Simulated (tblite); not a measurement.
C3H7OSSi (doublet state).
Z-matrix (Å and degrees, GFN2-xTB geometry), rows numbered from 1:
```
O 
Si  1  1.5291
C   2  2.0003  1  102.43
C   3  1.5040  2  106.06  1   -50.50
S   4  1.8152  3   91.86  2    91.31
C   3  1.5039  2  106.08  1    50.67
H   2  1.4676  1  120.93  3  -107.75
H   2  1.4670  1  120.88  3   108.01
H   3  1.0848  2  111.15  1  -179.90
H   4  1.0925  3  113.48  2  -155.95
H   4  1.0864  3  118.06  2   -25.98
H   6  1.0925  3  113.43  2   156.06
H   6  1.0863  3  118.03  2    26.05
```

Calculated harmonic vibrations of the isolated species, GFN2-xTB (tblite), most abundant isotopes, no scaling. Against measured fundamentals such values can be off by several per cent, at times by over 20. Modes of hydrogen on silicon can be 10 to 20 % off. One conformer, not necessarily the lowest. Open shells enter through the occupations alone, without spin polarisation, and single modes of such species can be off by tens of per cent.

Harmonic wavenumbers (cm⁻¹): 41.5, 91.8, 220.6, 252.8, 314.8, 486.2, 523.1, 596.3, 602.5, 715.7, 717.6, 758.2, 798.3, 851.0, 879.0, 946.1, 970.3, 1036.0, 1051.0, 1103.0, 1156.3, 1181.2, 1235.8, 1259.6, 1399.1, 1410.2, 2199.8, 2251.0, 2940.8, 2942.1, 3018.4, 3021.2, 3022.8.

A = 4248, B = 1892, C = 1706 MHz; mass 118.999 u (most abundant isotopes); point group Cs, symmetry number 1; spin multiplicity 2.

Task: What is the zero-point energy?

Result: ½Σν̃ = 19997 cm⁻¹ = 57.17 kcal/mol.

Task: Give the ideal-gas entropy at 298.15 K and 1 bar in the rigid-rotor, harmonic-oscillator model (classical rotation).

Result: Translation 40.26, rotation 27.55, vibration 17.99, spin (R ln 2) 1.38: S = 87.2 cal/(mol K).

Task: And Cp and H(298.15 K) − H(0)?

Result: Cp = 28.53 cal/(mol K), of which vibrations give 20.58 (their classical limit is 33 R = 65.6); H(298.15 K) − H(0) = 5.22 kcal/mol without the zero-point energy, 2.85 from vibrations.

Task: Blend soft modes into free rotors: weight 1/[1 + (100 cm⁻¹/ν̃)⁴] for the oscillator and the rest for a rotor with moment μB/(μ + B), μ = h/(8π²ν), B = 10⁻⁴⁴ kg m². What vibrational entropy results?

Result: 16.20 cal/(mol K) in place of 17.99, which changes −T·S at 298.15 K by +0.54 kcal/mol.

Task: Which modes carry the vibrational entropy at 298.15 K?

Result: 41.5 cm⁻¹: 5.19; 91.8 cm⁻¹: 3.62; 220.6 cm⁻¹: 1.95; 252.8 cm⁻¹: 1.71; 314.8 cm⁻¹: 1.34; 486.2 cm⁻¹: 0.69 cal/(mol K); the other 27 give 3.49 together.

Hindered rotation and anharmonicity are outside this model. Other conformers, if any are populated, would add a mixing term that is left out.

Hardware: Arm Neoverse V2, one thread, no GPU, shared host. Cost: 0.34 s wall. The figure is for the frequency step alone.
